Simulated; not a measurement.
`F[CH]([SiH3])[AlH][SiH3]` + `NC(N)S` → `NC(N)([SiH3])S` + `F[CH2][AlH][SiH3]`  (formal exchange of groups at the Si–C bond)

Calculated with an electronic-structure code (gas phase, PBE0-D4/def2-TZVP geometries, no zero-point term in ΔE). CCSD(T)/CBS is the MP2 limit (def2-TZVPP, def2-QZVPP) plus CCSD(T) − MP2 in def2-TZVPP, frozen cores. Functionals use def2-TZVPP. One conformer a species, not always the lowest.

```json
{"level": "PBE-D4", "ΔE (kJ/mol)": "15.1", "difference from CCSD(T)/CBS": "-0.1"}
{"level": "PBE0-D4", "ΔE (kJ/mol)": "16.7", "difference from CCSD(T)/CBS": "1.5"}
{"level": "ωB97X-V", "ΔE (kJ/mol)": "17.5", "difference from CCSD(T)/CBS": "2.3"}
{"level": "B2PLYP", "ΔE (kJ/mol)": "15.7", "difference from CCSD(T)/CBS": "0.5"}
{"level": "r2SCAN", "ΔE (kJ/mol)": "16.1", "difference from CCSD(T)/CBS": "0.9"}
{"level": "PBE0", "ΔE (kJ/mol)": "18.4", "difference from CCSD(T)/CBS": "3.2"}
{"level": "HF/def2-TZVPP", "ΔE (kJ/mol)": "20.2", "difference from CCSD(T)/CBS": "5.0"}
{"level": "MP2/def2-TZVPP", "ΔE (kJ/mol)": "12.6", "difference from CCSD(T)/CBS": "-2.6"}
{"level": "SCS-MP2/def2-TZVPP", "ΔE (kJ/mol)": "14.2", "difference from CCSD(T)/CBS": "-1.0"}
{"level": "CCSD/def2-TZVPP", "ΔE (kJ/mol)": "17.3", "difference from CCSD(T)/CBS": "2.1"}
{"level": "CCSD(T)/def2-TZVPP", "ΔE (kJ/mol)": "15.8", "difference from CCSD(T)/CBS": "0.6"}
{"level": "HF/def2-QZVPP", "ΔE (kJ/mol)": "20.1", "difference from CCSD(T)/CBS": "4.9"}
{"level": "MP2/def2-QZVPP", "ΔE (kJ/mol)": "12.2", "difference from CCSD(T)/CBS": "-3.0"}
{"level": "SCS-MP2/def2-QZVPP", "ΔE (kJ/mol)": "13.8", "difference from CCSD(T)/CBS": "-1.4"}
{"level": "MP2/CBS(def2)", "ΔE (kJ/mol)": "11.9", "difference from CCSD(T)/CBS": "-3.3"}
{"level": "CCSD/CBS(def2)", "ΔE (kJ/mol)": "16.6", "difference from CCSD(T)/CBS": "1.4"}
{"level": "CCSD(T)/CBS", "ΔE (kJ/mol)": "15.2", "difference from CCSD(T)/CBS": "0"}
```

Largest T1 diagnostic among the species: 0.013.

In def2-TZVPP, CCSD(T) changes the Hartree–Fock value by −4.4 kJ/mol (the triples alone add −1.4 kJ/mol) and MP2 changes it by −7.6 kJ/mol. The D4 term adds −3.5 kJ/mol with B3LYP and −1.7 kJ/mol with PBE0; it sums over pairs of atoms, weighted by their polarisabilities, and B3LYP, whose exchange is more repulsive, gets the larger term.

B3LYP here is the variant with VWN-RPA as its local correlation; programs differ in this.

CCSD(T)/CBS has its own doubt, a few kJ/mol and more with outer-core shells, so smaller differences from it don't rank the levels.

Wall times of runs on species here (10 to 13 atoms): PBE-D4/def2-TZVPP single point (4 runs), 3.2 to 3.5 s each on 2 to 4 threads; PBE0-D4/def2-TZVPP single point (4 runs), 3.5 to 4.3 s each on 2 to 4 threads; wB97X-V/def2-TZVPP single point (4 runs), 9 to 11 s each on 2 to 4 threads; PBE0-D4/def2-TZVP relaxation (4 runs), 28 to 52 s each on 2 to 4 threads; PBE0-D4/def2-TZVP vibrational analysis (2 runs), 2.5 to 2.8 min each on 2 threads; CCSD(T)/def2-TZVPP single point (4 runs), 1.8 to 5.2 min each on 2 to 4 threads. They ran on Arm Neoverse V1 or Arm Neoverse V2. The hosts were shared, and the program was a development build.
